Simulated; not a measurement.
Reactions of C$_{5}$H$_{8}$O$_{2}$ (`C=CC(=O)OCC`).

Gas-phase electronic energies from the program, PBE0-D4/def2-TZVP geometries. CCSD(T)/CBS is the MP2 limit (def2-TZVPP, def2-QZVPP) plus CCSD(T) − MP2 in def2-TZVPP, frozen cores. This one scheme is used for every species. Functionals use def2-TZVPP. For Ge outer-core shells are correlated without core-valence functions, which leaves a few kJ/mol of doubt a bond. Scalar relativity is left out up to krypton. One conformer a species, not always the lowest.

| reaction | CCSD(T)/CBS(def2) (eV) |
| --- | --- |
| `C=CC(=O)OCC` → `C=CC(=O)O` + `C=C` | 0.80 |
| `C=CC(=O)OCC` + `C#CCO` → `C#CCOC(=O)C=C` + `CCO` | 0.09 |
| `C=CC(=O)OCC` + H₂ → `C=CC(=O)OC` + CH₄ | -0.58 |
| `C=CC(=O)OCC` + H₂O → `C=CC(=O)O` + `CCO` | 0.21 |
| `C=CC(=O)OCC` + `CCC` → `C=CC(=O)OCCCC` + CH₄ | -0.08 |
| `C=CC(=O)OCC` → `O=C1CCCCO1` | ? |
| `C=CC(=O)OCC` → `C=C(CC)C(=O)O` | -0.46 |
| `C=CC(=O)OCC` + `[OH][GeH]([F])[F]` → `CC[O][GeH]([F])[F]` + `C=CC(=O)O` | ? |
| `C=CC(=O)OCC` → `C=C(C)C(=O)OC` | 0.00 |
| `C=CC(=O)OCC` → `COC(=O)C1CC1` | ? |

Problem. Fill in the missing values. (Best estimate.)

Solution. Computed: `C=CC(=O)OCC` → `O=C1CCCCO1`: -0.54 eV; `C=CC(=O)OCC` + `[OH][GeH]([F])[F]` → `CC[O][GeH]([F])[F]` + `C=CC(=O)O`: +0.21 eV; `C=CC(=O)OCC` → `COC(=O)C1CC1`: +0.31 eV.

Largest T1 diagnostic: 0.015, for `C=CC(=O)O`.

Wall-clock times of runs on species here: PBE0-D4/def2-TZVP vibrational analysis (14 runs), 0.15 s to 4.7 min each. They ran on 2 to 4 threads of various AMD EPYC and Arm Neoverse processors (where recorded), plus one NVIDIA H100 GPU for 4 of the runs. Some shared hosts and GPUs; development build.
